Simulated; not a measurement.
**A barrier at the coupled-cluster level**

Start structure (C$_{2}$H$_{8}$SSi, closed shell), relaxed at PBE0-D4/def2-TZVP:

```
12
angstrom
Si 0.0364 -0.4530 0.2329
S 1.4037 -1.5646 -0.9984
H -0.2485 -1.2329 1.4699
C 0.7529 1.2022 0.7125
C -1.5139 -0.2751 -0.7884
H 2.3804 -1.6093 -0.0772
H 0.0459 1.7577 1.3357
H 1.6781 1.0809 1.2806
H 0.9756 1.7986 -0.1751
H -2.2742 0.2765 -0.2292
H -1.3097 0.2706 -1.7128
H -1.9265 -1.2514 -1.0506
```

The step: C₂H₈SSi (C[SiH](C)S) → C₂H₆Si (C[Si]C) + H₂S (still joined by a long Si–S bond); bonds formed: S2–H3; bonds broken: Si1–H3; bonds weakened to dative contacts: Si1–S2. Program: an electronic-structure code. Basis: def2-TZVPP and def2-QZVPP. Cores are frozen in the correlated methods. Extrapolation: Hartree–Fock as exp(−7.88 √X), correlation as X^−2.97. Energies below are by CCSD(T) at an estimated basis limit (MP2 extrapolated from triple and quadruple zeta, plus CCSD(T) − MP2 in triple zeta).

Q: What are the electronic barrier and the energy of the step, from the start structure to the end structure? (To be estimated.)

A: The calculation gives: Barrier 69.75 kcal/mol; step energy 62.18 kcal/mol (uphill); reverse barrier, their difference, 7.56 kcal/mol. Barrier and step energy count from the start structure, the reverse barrier from the end structure.

The saddle point: One imaginary mode of 242i cm⁻¹.
| pair | start (Å) | saddle (Å) | end (Å) |
| --- | --- | --- | --- |
| S2–H3 | 2.99 | 1.45 | 1.34 |
| Si1–S2 | 2.15 | 2.66 | 2.51 |
| Si1–H3 | 1.49 | 1.88 | 3.01 |

Zero-point energy (harmonic, PBE0-D4): ZPE is 57.63 kcal/mol at the start and 55.18 kcal/mol at the saddle, so the barrier goes from 69.75 to 67.30 kcal/mol.

First-order rate constant out of the start structure at 698 K by transition-state theory, with harmonic vibrational free energies alone and no tunnelling: ΔA‡ = 66.42 kcal/mol, so k = (kB T/h) exp(−ΔA‡/kB T) ≈ 10^-8 s⁻¹ (an order of magnitude at best: rotation, the number of equivalent paths and anharmonicity are left out).

T1 diagnostic: at most 0.014. The restricted Hartree–Fock reference is unstable towards an unrestricted one at one or more of these structures.

Losses and insertions of silylenes and their heavier kin drive the gas-phase chemistry of silicon and germanium vapour deposition.

For scale, one of the runs: CCSD(T)/def2-TZVPP, 258 basis functions, launched by `dft run in.yaml --threads 4 --pin off --events-out ev --progress --plain --max-ram 9574MiB`. The run took 38 s on 4 CPU threads of an AMD EPYC 9R45 (shared host), with 5.6 GiB of host memory at its peak.
